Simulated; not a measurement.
Values are calculated unless marked as measured or tabulated.
All-electron atom: Ra3+ in [Hg] 6p5 (the NIST ground configuration).

Level of theory: Dirac Kohn-Sham, revPBE, spin-unpolarised, spherical densities, point nucleus; open shells fill j = l - 1/2 first (a radial shooting solver on a logarithmic mesh with Libxc functionals).

Energy parts (hartree):
part                       energy
total                 -25049.0027
kinetic                30050.4919
electron-nucleus      -64032.6308
Hartree                 9374.6318
exchange-correlation    -441.4955

Orbitals (lengths in bohr, moments of r in powers of bohr; r(max) is where P^2 peaks):
| orbital | occ. | eigenvalue (hartree) | <r> | <r^2> | r(max) | <r^4> | small-component weight |
|---|---|---|---|---|---|---|---|
| 1s1/2 | 2 | -3823.766 | 0.01455 | 0.0002958 | 0.008768 | 2.468e-07 | 1.15e-01 |
| 2s1/2 | 2 | -702.6933 | 0.06041 | 0.004392 | 0.05185 | 0.00003426 | 2.69e-02 |
| 2p1/2 | 2 | -676.4282 | 0.04921 | 0.003055 | 0.03743 | 0.00001987 | 2.70e-02 |
| 2p3/2 | 4 | -563.3672 | 0.05890 | 0.004227 | 0.04586 | 0.00003509 | 2.32e-02 |
| 3s1/2 | 2 | -174.9354 | 0.1571 | 0.02841 | 0.1461 | 0.001224 | 9.16e-03 |
| 3p1/2 | 2 | -163.0584 | 0.1480 | 0.02565 | 0.1356 | 0.001048 | 9.10e-03 |
| 3p3/2 | 4 | -137.3202 | 0.1655 | 0.03185 | 0.1525 | 0.001588 | 8.00e-03 |
| 3d3/2 | 4 | -118.2896 | 0.1431 | 0.02405 | 0.1177 | 0.001019 | 7.89e-03 |
| 3d5/2 | 6 | -112.9554 | 0.1484 | 0.02571 | 0.1223 | 0.001150 | 7.60e-03 |
| 4s1/2 | 2 | -43.58366 | 0.3436 | 0.1334 | 0.3264 | 0.02556 | 3.26e-03 |
| 4p1/2 | 2 | -38.31604 | 0.3429 | 0.1340 | 0.3229 | 0.02640 | 3.16e-03 |
| 4p3/2 | 4 | -31.76419 | 0.3785 | 0.1628 | 0.3561 | 0.03881 | 2.73e-03 |
| 4d3/2 | 4 | -23.30945 | 0.3778 | 0.1647 | 0.3450 | 0.04216 | 2.52e-03 |
| 4d5/2 | 6 | -22.09302 | 0.3888 | 0.1741 | 0.3548 | 0.04704 | 2.42e-03 |
| 4f5/2 | 6 | -11.02756 | 0.3850 | 0.1748 | 0.3060 | 0.05615 | 2.07e-03 |
| 4f7/2 | 8 | -10.72509 | 0.3906 | 0.1799 | 0.3103 | 0.05933 | 2.03e-03 |
| 5s1/2 | 2 | -9.75668 | 0.7322 | 0.5995 | 0.6897 | 0.5073 | 9.83e-04 |
| 5p1/2 | 2 | -7.80120 | 0.7680 | 0.6627 | 0.7143 | 0.6324 | 8.92e-04 |
| 5p3/2 | 4 | -6.36450 | 0.8490 | 0.8095 | 0.7868 | 0.9455 | 7.53e-04 |
| 5d3/2 | 4 | -3.53314 | 0.9771 | 1.087 | 0.8674 | 1.821 | 5.68e-04 |
| 5d5/2 | 6 | -3.32859 | 1.008 | 1.156 | 0.8925 | 2.064 | 5.38e-04 |
| 6s1/2 | 2 | -2.12730 | 1.650 | 3.035 | 1.512 | 13.13 | 2.25e-04 |
| 6p1/2 | 2 | -1.59340 | 1.850 | 3.831 | 1.669 | 21.38 | 1.78e-04 |
| 6p3/2 | 3 | -1.36485 | 2.058 | 4.735 | 1.857 | 32.57 | 1.45e-04 |

The highest occupied level is 6p3/2 at -37.139 eV. Summed over all electrons, <r^2> = 50.88 bohr^2, which gives a Langevin (diamagnetic) susceptibility term of -40.3 x 10^-6 cm^3/mol. For comparison, the ionisation energy in NIST's Atomic Spectra Database is 41 eV (theoretical). In exact Kohn-Sham theory the highest level is minus the ionisation energy, but local and semilocal functionals leave it too shallow, through self-interaction and a potential that decays too fast; potentials with the right tail come closer.

Beside tabulated values, note that spin-unpolarised runs miss the spin-polarisation part of the exchange energy of open shells.

The calculation behind this took 0.17 s of wall time on one thread (processor not recorded).
